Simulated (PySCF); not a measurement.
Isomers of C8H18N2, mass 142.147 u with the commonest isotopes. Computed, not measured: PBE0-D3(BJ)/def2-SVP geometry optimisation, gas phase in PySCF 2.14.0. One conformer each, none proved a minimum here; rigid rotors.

Question: Order these by rotational constant B, largest first.
A. `[CH3:1][CH2:2][C@@H:3]([CH3:4])[N:5]1[CH2:6][CH2:7][CH2:8][N:9]1[CH3:10]` with C1–C2–C3–C4 175°, C2–C3–N5–C6 -62°, C3–N5–C6–C7 -143°, N5–C6–C7–C8 31°, C6–C7–C8–N9 -38°, C7–C8–N9–C10 -90°
B. `[CH3:1][CH2:2][C@H:3]([CH3:4])[N:5]([NH:6][CH3:7])[CH:8]1[CH2:9][CH2:10]1` with C1–C2–C3–C4 -171°, C2–C3–N5–N6 69°, C3–N5–N6–C7 -141°, C3–N5–C8–C9 142°
C. `[CH3:1][NH:2][N:3]([CH:4]1[CH2:5][CH2:6]1)[C:7]([CH3:8])([CH3:9])[CH3:10]` with C1–N2–N3–C4 -97°, N2–N3–C4–C5 75°

Answer: C (1205 MHz), B (997.0 MHz), A (948.8 MHz).

Question: Order these by rotational constant A, smallest first.
A. `[CH3:1][NH:2][N:3]([CH:4]1[CH2:5][CH2:6]1)[C:7]([CH3:8])([CH3:9])[CH3:10]` with C1–N2–N3–C4 -97°, N2–N3–C4–C5 75°
B. `[CH3:1][CH2:2][C@@H:3]([CH3:4])[N:5]1[CH2:6][CH2:7][CH2:8][N:9]1[CH3:10]` with C1–C2–C3–C4 175°, C2–C3–N5–C6 -62°, C3–N5–C6–C7 -143°, N5–C6–C7–C8 31°, C6–C7–C8–N9 -38°, C7–C8–N9–C10 -90°
C. `[CH3:1][CH2:2][C@H:3]([CH3:4])[N:5]([NH:6][CH3:7])[CH:8]1[CH2:9][CH2:10]1` with C1–C2–C3–C4 -171°, C2–C3–N5–N6 69°, C3–N5–N6–C7 -141°, C3–N5–C8–C9 142°

Answer: C (1476 MHz), A (1582 MHz), B (1911 MHz).

Question: Order these by out-of-plane moment Σ m c² = (Ia + Ib − Ic)/2, largest first.
A. `[CH3:1][CH2:2][C@H:3]([CH3:4])[N:5]([NH:6][CH3:7])[CH:8]1[CH2:9][CH2:10]1` with C1–C2–C3–C4 -171°, C2–C3–N5–N6 69°, C3–N5–N6–C7 -141°, C3–N5–C8–C9 142°
B. `[CH3:1][CH2:2][C@@H:3]([CH3:4])[N:5]1[CH2:6][CH2:7][CH2:8][N:9]1[CH3:10]` with C1–C2–C3–C4 175°, C2–C3–N5–C6 -62°, C3–N5–C6–C7 -143°, N5–C6–C7–C8 31°, C6–C7–C8–N9 -38°, C7–C8–N9–C10 -90°
C. `[CH3:1][NH:2][N:3]([CH:4]1[CH2:5][CH2:6]1)[C:7]([CH3:8])([CH3:9])[CH3:10]` with C1–N2–N3–C4 -97°, N2–N3–C4–C5 75°

Answer: A (146.93 u·Å²), B (120.00 u·Å²), C (74.03 u·Å²).

| SMILES | point group | Ia (u·Å²) | Ib (u·Å²) | Ic (u·Å²) | κ | μa (D) | μb (D) | μc (D) |
| --- | --- | --- | --- | --- | --- | --- | --- | --- |
| CNN(C1CC1)C(C)(C)C | C1 | 319.43 | 419.35 | 590.73 | -0.04 | 0.76 | 0.17 | 0.74 |
| CC[C@H](C)N(NC)C1CC1 | C1 | 342.46 | 506.89 | 555.49 | -0.69 | 0.99 | 0.09 | 0.73 |
| CC[C@@H](C)N1CCCN1C | C1 | 264.45 | 532.67 | 557.12 | -0.92 | 0.68 | 0.32 | 0.67 |

Run times: 3 timed runs behind this (PBE0-D3(BJ)/def2-SVP geometry optimisation; inputs of 28 atoms) took 4.3 to 6.7 min of wall time each, on one thread of Arm Neoverse N1 or Arm Neoverse V2. The hosts were shared with other jobs, which can slow a run.
